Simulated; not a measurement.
Coupled-cluster diagnostics for the cluster Mo₃N₃.

Geometry of the doublet (PBE0-D4/def2-SVP):

```xyz
6

Mo   -0.679   -1.441    0.563
Mo    0.665   -0.021   -1.368
Mo   -1.104    0.658    0.462
N     0.586   -0.062    1.445
N     1.333   -0.056    0.390
N    -0.801    0.922   -1.492
```

In the def2 sets Mo takes a core potential; there is no spin–orbit coupling. Correlated methods freeze 3 core orbitals; core or outer-core shells of Mo are correlated, in sets that lack core-valence functions. In CCSD on the charge 0 doublet the largest single amplitude is 0.23, so its Hartree–Fock determinant may place the open shell otherwise than the density functionals do. No other spin state of charge 0 was run. The geometry of the doublet was relaxed on an unsound state (⟨S²⟩ 1.86, where a pure state has 0.75). Another isomer (doublet) lies 1.43 eV lower at PBE0-D4/def2-TZVP; other spin states weren't run for this one.

Problem. Estimate the CCSD(T) correlation energy, the shares of MP2 and (T), T1 and the reference's ⟨S²⟩ for: charge 0, doublet, own geometry in def2-SVP; and the rough time on 4 threads of Arm Neoverse V1 on a shared host.

Solution. 
```
                          state     basis  correlation (eV)  MP2 share (%)  (T) share (%)     T1  ⟨S²⟩ (pure)  wall time                                          remarks
charge 0, doublet, own geometry  def2-SVP           -44.097           94.1            7.4  0.095  5.01 (0.75)    8.8 min  large T1 (0.095), spin-contaminated (⟨S²⟩ 5.01)
```
Customary marks for T1 are 0.02 (closed shells), 0.045 (open shells) and about 0.05 (3d metals). T1 exceeds 0.02 in 1 of 1 rows and 0.045 in 1; the higher it lies, the less the single-reference result can be trusted.
